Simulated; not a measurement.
A set of 12 reactions (substitution), with CCSD(T)/CBS values in kJ/mol:

| reaction | ΔE |
| --- | --- |
| `CCB(Cl)Br` + `C=C(N)[SiH3]` → `C=C([SiH3])NC` + `CB(Cl)Br` | 25.5 |
| `COCCCF` + HCl → `FCCCCl` + CH₃OH | -11.5 |
| `[CH3][GeH]([CH3])[CH3]` + `[NH2][In]([NH2])[OH]` → `C[O][In]([NH2])[NH2]` + `[CH3][GeH2][CH3]` | 95.9 |
| `C[O][Mg][O][SiH3]` + `[OH][Al]([OH])[OH]` → `C[O][Al]([OH])[OH]` + `[OH][Mg][O][SiH3]` | 5.1 |
| `C[SiH2][AsH]O` + `[SH][SnH3]` → `C[S][SnH3]` + `O[AsH][SiH3]` | 61.5 |
| `C/N=C(/O)C#N` + NH₃ → `C/N=C(\N)O` + `C#N` | -11.0 |
| `NCC[CH2][AlH2]` + `CNC` → `CN(C)CCCN` + `[AlH3]` | 37.9 |
| `C=C(S)OC` + `COB(O)O` → `COB(O)OC` + `C=C(O)S` | 15.3 |
| `CCCC1CCCCC1` + `C[SiH](N)O` → `CO[SiH](C)N` + `CCC1CCCCC1` | 51.0 |
| `C#CB[SiH2]C` + CH₃SH → `C#CSC` + `B[SiH2]C` | 93.5 |
| `NCC[CH2][AlH2]` + HI → `[AlH2][CH2]CI` + CH₃NH₂ | -1.9 |
| `CC(F)(Cl)Cl` + `CO[SiH2][SeH]` → `CO[SiH2][Se]C` + `FC(Cl)Cl` | 26.8 |

Computed with an electronic-structure code on PBE0-D4/def2-TZVP structures; ΔE is electronic, products minus reactants. CBS: MP2 limit from def2 TZ/QZ plus the TZ coupled-cluster correction, frozen cores. This one scheme is used for every species. Double bonds are as drawn, so ΔE can hold a change between cis and trans. DFT in def2-TZVPP. B3LYP here is the variant with VWN-RPA as its local correlation; programs differ in this. def2 core potentials past Kr. For As, Br, Ge, I, In, Mg, Se, Sn outer-core shells are correlated without core-valence functions, which leaves a few kJ/mol of doubt a bond. Scalar relativity is left out up to krypton. One conformer a species, not always the lowest.

(1) Give the mean, mean absolute and largest difference (level minus CCSD(T)/CBS, kJ/mol) for: PBE-D4, r2SCAN-D4, B3LYP-D4, B2PLYP, PBE, r2SCAN, PBE0, HF/def2-TZVPP, CCSD/def2-TZVPP, CCSD(T)/def2-TZVPP, HF/def2-QZVPP, HF/CBS(def2), MP2/CBS(def2), CCSD/CBS(def2). (An estimate is asked.)

The largest T1 diagnostic in the set is 0.015, for `[NH2][In]([NH2])[OH]` (customary mark 0.02).

CCSD(T)/CBS is a level of theory with its own doubt, and the functionals carry their triple-zeta basis error, so these figures describe this set and don't rank the functionals.

Answers

(1) The program gave:
```tsv
level	mean	mean absolute	largest
PBE-D4	-1.0	4.4	8.3
r2SCAN-D4	0.6	3.3	8.4
B3LYP-D4	-2.7	3.5	-10.3
B2PLYP	-1.2	2.4	-7.4
PBE	-0.7	4.9	15.5
r2SCAN	0.6	3.4	11.3
PBE0	-0.3	3.3	12.5
HF/def2-TZVPP	-4.2	5.9	-18.5
CCSD/def2-TZVPP	0.2	2.5	7.2
CCSD(T)/def2-TZVPP	0.3	2.2	6.5
HF/def2-QZVPP	-4.2	6.1	-18.2
HF/CBS(def2)	-4.2	6.1	-18.2
MP2/CBS(def2)	0.7	3.2	8.8
CCSD/CBS(def2)	-0.1	1.0	-4.0
```

Wall times of runs on species here (2 to 27 atoms): PBE-D4/def2-TZVPP single point (47 runs), 0.25 to 15 s each on 2 to 8 threads, plus one NVIDIA H100 GPU for 5 of the runs; r2SCAN-D4/def2-TZVPP single point (47 runs), 0.6 to 18 s each on 2 to 8 threads, plus one NVIDIA H100 GPU for 5 of the runs; MP2/def2-QZVPP single point (38 runs), 3.8 to 57 s each on 2 to 8 threads, plus one NVIDIA H100 GPU for 5 of the runs; PBE0-D4/def2-TZVP vibrational analysis (34 runs), 1.5 s to 7.2 min each on 2 to 8 threads. They ran on various AMD EPYC, Arm Neoverse and Intel Xeon processors (where recorded). Some hosts and some GPUs were shared, so the times are rough. The program was a development build.
